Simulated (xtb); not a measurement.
xtb input (GFN2-xTB):

```bash
xtb mol.xyz --gfn 2 --ohess tight --chrg -1 --uhf 0
```
mol.xyz:
```
17

C     -2.43282475    -0.60531389    -0.11206366
C     -1.28728827    -0.01794649     0.56147395
C     -0.00051559    -0.16161605    -0.27293653
C      1.23736435     0.51246964     0.37438330
C      2.49375915     0.42187428    -0.43274982
O      1.48476033    -0.14879532     1.64309243
H     -2.33732610    -1.72331404    -0.25407942
H     -3.36917312    -0.48080604     0.41662333
H     -2.61921672    -0.16070857    -1.08542557
H     -1.14549986    -0.40993673     1.54855009
H     -1.43419500     1.08583646     0.67848745
H     -0.12352848     0.28480628    -1.26963023
H      0.20199103    -1.21920088    -0.35361527
H      1.02776925     1.55188921     0.57646888
H      3.32249951     0.87163279     0.00889654
H      2.32055685     0.85211474    -1.46627066
H      2.73163284    -0.61167930    -0.65353720
```

Output:

```
           -------------------------------------------------
          |                Calculation Setup                |
           -------------------------------------------------

           -------------------------------------------------
          |                 G F N 2 - x T B                 |
           -------------------------------------------------

        Reference                      10.1021/acs.jctc.8b01176
      * Hamiltonian:
        H0-scaling (s, p, d)           1.850000    2.230000    2.230000
        zeta-weighting                 0.500000
      * Dispersion:
        s8                             2.700000
        a1                             0.520000
        a2                             5.000000
        s9                             5.000000
      * Repulsion:
        kExp                           1.500000    1.000000
        rExp                           1.000000
      * Coulomb:
        alpha                          2.000000
        third order                    shell-resolved
        anisotropic                    true
        a3                             3.000000
        a5                             4.000000
        cn-shift                       1.200000
        cn-exp                         4.000000
        max-rad                        5.000000

          ...................................................
          :                      SETUP                      :
          :.................................................:
          :  # basis functions                  35          :
          :  # atomic orbitals                  35          :
          :  # shells                           23          :
          :  # electrons                        38          :
          :  max. iterations                   250          :
          :  Hamiltonian                  GFN2-xTB          :
          :  restarted?                      false          :
          :  GBSA solvation                  false          :
          :  PC potential                    false          :
          :  electronic temp.          300.0000000     K    :
          :  accuracy                    1.0000000          :
          :  -> integral cutoff          0.2500000E+02      :
          :  -> integral neglect         0.1000000E-07      :
          :  -> SCF convergence          0.1000000E-05 Eh   :
          :  -> wf. convergence          0.1000000E-03 e    :
          :  Broyden damping             0.4000000          :
          :  net charge                         -1          :
          :  unpaired electrons                  0          :
          ...................................................

 iter      E             dE          RMSdq      gap      omega  full diag
   1    -20.6189268 -0.206189E+02  0.400E+00   11.70       0.0  T
   2    -20.7635094 -0.144583E+00  0.179E+00    8.91       1.0  T
   3    -20.7670845 -0.357503E-02  0.101E+00    8.06       1.0  T
   4    -20.7676710 -0.586575E-03  0.281E-01    7.53       1.0  T
   5    -20.7677839 -0.112818E-03  0.110E-01    7.64       1.0  T
   6    -20.7678251 -0.412172E-04  0.278E-02    7.70       1.0  T
[...]
It seems to be the C1 point group

           -------------------------------------------------
          |               Frequency Printout                |
           -------------------------------------------------
 projected vibrational frequencies (cm⁻¹)
eigval :       -0.00    -0.00    -0.00     0.00     0.00     0.00
eigval :       75.21    99.48   161.82   199.15   230.40   319.53
eigval :      370.31   478.39   510.18   773.43   791.44   837.73
eigval :      883.54   947.32   972.89  1007.73  1073.29  1089.55
eigval :     1133.49  1218.66  1233.53  1245.11  1284.90  1304.26
eigval :     1336.20  1347.59  1375.64  1398.66  1487.94  1496.87
eigval :     1501.97  1514.73  1518.81  1519.03  2106.63  2880.26
eigval :     2931.56  2937.55  2943.09  2966.41  2975.83  2987.29
eigval :     2990.71  3003.66  3010.69
 reduced masses (amu)
   1: 11.34   2: 12.49   3:  9.82   4: 11.11   5: 10.14   6:  9.71   7:  9.24   8:  6.54
   9:  8.70  10:  1.94  11:  2.58  12: 10.32  13:  8.86  14: 10.10  15:  8.30  16:  5.52
  17:  4.70  18:  7.62  19:  4.69  20:  5.83  21:  3.59  22:  6.69  23:  7.17  24:  7.78
  25:  7.90  26:  4.85  27:  6.90  28:  6.41  29:  4.39  30:  3.12  31:  4.29  32:  3.72
  33:  2.83  34:  3.13  35:  2.06  36:  1.87  37:  1.65  38:  1.58  39:  1.63  40:  1.65
  41:  1.57  42:  1.78  43:  1.72  44:  1.67  45:  1.79  46:  1.72  47:  1.74  48:  1.74
  49:  1.86  50:  1.51  51:  1.55
 IR intensities (km·mol⁻¹)
   1: 13.88   2: 20.36   3:  1.47   4: 10.41   5:  7.70   6:  0.56   7:  6.57   8:  3.93
   9:  6.88  10:  0.96  11:  0.79  12:  5.66  13:  2.49  14:  3.60  15:  5.41  16: 17.39
  17: 16.89  18: 52.81  19: 13.85  20:  7.21  21: 12.55  22: 49.42  23: 14.25  24: 58.51
  25:  9.03  26: 21.38  27:127.98  28: 95.22  29:119.88  30: 66.74  31:  2.08  32: 10.16
  33:144.80  34:  1.80  35:  4.55  36:  0.75  37:  5.58  38:  0.15  39:  0.60  40:  2.60
  41:575.41  42:111.60  43:153.90  44: 31.52  45:134.55  46:  8.85  47:129.32  48:104.19
  49:119.49  50: 78.03  51: 72.98
 Raman intensities (Ä⁴*amu⁻¹)
   1:  0.00   2:  0.00   3:  0.00   4:  0.00   5:  0.00   6:  0.00   7:  0.00   8:  0.00
   9:  0.00  10:  0.00  11:  0.00  12:  0.00  13:  0.00  14:  0.00  15:  0.00  16:  0.00
  17:  0.00  18:  0.00  19:  0.00  20:  0.00  21:  0.00  22:  0.00  23:  0.00  24:  0.00
  25:  0.00  26:  0.00  27:  0.00  28:  0.00  29:  0.00  30:  0.00  31:  0.00  32:  0.00
  33:  0.00  34:  0.00  35:  0.00  36:  0.00  37:  0.00  38:  0.00  39:  0.00  40:  0.00
  41:  0.00  42:  0.00  43:  0.00  44:  0.00  45:  0.00  46:  0.00  47:  0.00  48:  0.00
  49:  0.00  50:  0.00  51:  0.00
 output can be read by thermo (or use thermo option).
 writing <g98.out> molden fake output.
 recommended (thermochemical) frequency scaling factor: 1.0
           -------------------------------------------------
          |             Thermodynamic Functions             |
           -------------------------------------------------

c1  symmetry found (for desy threshold:  0.10E+00) used in thermo

          ...................................................
          :                      SETUP                      :
          :.................................................:
          :  # frequencies                          45      :
          :  # imaginary freq.                       0      :
          :  linear?                             false      :
          :  only rotor calc.                    false      :
          :  symmetry                               c1      :
          :  rotational number                       1      :
          :  scaling factor                  1.0000000      :
          :  rotor cutoff                   50.0000000 cm⁻¹ :
          :  imag. cutoff                  -20.0000000 cm⁻¹ :
          :.................................................:

    mode    ω/cm⁻¹     T·S(HO)/kcal·mol⁻¹    T·S(FR)/kcal·mol⁻¹   T·S(vib)
   ------------------------------------------------------------------------
       1     75.21    -1.19624 ( 83.66%)    -0.93532 ( 16.34%)    -1.15360
       2     99.48    -1.03291 ( 94.00%)    -0.85252 (  6.00%)    -1.02209
Note: The following floating-point exceptions are signalling: IEEE_UNDERFLOW_FLAG IEEE_DENORMAL
normal termination of xtb
       3    161.82    -0.75385 ( 99.10%)    -0.70849 (  0.90%)    -0.75344
       4    199.15    -0.63832 ( 99.60%)    -0.64702 (  0.40%)    -0.63835
       5    230.40    -0.55927 ( 99.78%)    -0.60385 (  0.22%)    -0.55937
   ------------------------------------------------------------------------

   temp. (K)  partition function   enthalpy   heat capacity  entropy
                                   cal/mol     cal/K/mol   cal/K/mol   J/K/mol
 298.15  VIB   82.1                 3158.048     21.224     19.171
         ROT  0.191E+06              888.752      2.981     27.146
         INT  0.157E+08             4046.800     24.205     46.317
         TR   0.787E+27             1481.254      4.968     39.290
         TOT                        5528.0541    29.1733    85.6066   358.1779

       T/K    H(0)-H(T)+PV         H(T)/Eh          T*S/Eh         G(T)/Eh
   ------------------------------------------------------------------------
    298.15    0.880951E-02    0.155689E+00    0.406744E-01    0.115014E+00
   ------------------------------------------------------------------------

         :::::::::::::::::::::::::::::::::::::::::::::::::::::
         ::                  THERMODYNAMIC                  ::
         :::::::::::::::::::::::::::::::::::::::::::::::::::::
         :: total free energy         -20.423802724663 Eh   ::
         ::.................................................::
         :: total energy              -20.538816882224 Eh   ::
         :: zero point energy           0.146879090035 Eh   ::
         :: G(RRHO) w/o ZPVE           -0.031864932474 Eh   ::
         :: G(RRHO) contrib.            0.115014157561 Eh   ::
         :::::::::::::::::::::::::::::::::::::::::::::::::::::

optimized geometry written to: xtbopt.xyz

           -------------------------------------------------
          | TOTAL ENERGY              -20.538816882224 Eh   |
          | TOTAL ENTHALPY            -20.383128277205 Eh   |
          | TOTAL FREE ENERGY         -20.423802724663 Eh   |
          | GRADIENT NORM               0.000083708612 Eh/α |
          | HOMO-LUMO GAP               8.941503837160 eV   |
           -------------------------------------------------

------------------------------------------------------------------------
------------------------------------------------------------------------
 total:
 SCF:
 ANC optimizer:
 analytical hessian:
```

It need not be the lowest isomer of its formula. Whether it binds its extra electron was not tested at this geometry.
